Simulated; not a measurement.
Species: Bk. Configuration: [Rn] 5f(up 6.5, down 2.5) 7s2 (fractional occupations, a model configuration). Method: scalar-relativistic Kohn-Sham, PBE, spin-polarised, spherical densities, finite nucleus; Fermi nuclear charge, rms radius 5.82 fm (estimated from 0.836 A^(1/3) + 0.57 fm); computed with a radial shooting solver on a logarithmic mesh with Libxc functionals.

Normalised radial functions P(r) = r R(r), r in bohr:

```
   r/bohr * 6p down, o 7s up, + 7s down (the largest magnitude, 0.88, reaches the edge; | marks zero, & curves that meet)
 0.001873                             *&
 0.002579                             *&
 0.003581                             |&
 0.004931                             |&
 0.006791                             |&
 0.009427                             |&*
  0.01298                             &  *
  0.01788                            &|   *
  0.02462                           o+|    *
  0.03418                           & |    *
  0.04707                            &| *
  0.06481                           * |&
  0.08998                      *      | &
   0.1239                        *    | &
   0.1706                           & | *
    0.235                         o+  |         *
   0.3262                             &   *
   0.4492                   *         |    &
   0.6186                *            | &
   0.8588                       o+    |    *
    1.183                      &      |                      *
    1.629                             |&                         *
    2.243                             |          +o     *
    3.114                             |      *         &
    4.288                             | *            &
    5.905                             *        &
    8.197                             *  o+
    11.29                             *&
```

6p down: eigenvalue -22.903 eV, 4 radial nodes at r = 0.0554, 0.157, 0.359, 0.803 bohr, <r> = 1.70 bohr, 90 % of the charge inside 2.48 bohr. 7s up: eigenvalue -4.026 eV, 6 radial nodes at r = 0.0139, 0.0580, 0.149, 0.326, 0.685, 1.59 bohr, <r> = 3.95 bohr, 90 % of the charge inside 5.86 bohr. 7s down: eigenvalue -3.821 eV, 6 radial nodes at r = 0.0139, 0.0580, 0.149, 0.326, 0.685, 1.60 bohr, <r> = 4.05 bohr, 90 % of the charge inside 6.01 bohr.

Timing: the calculation behind this took 0.36 s on one thread (processor not recorded).
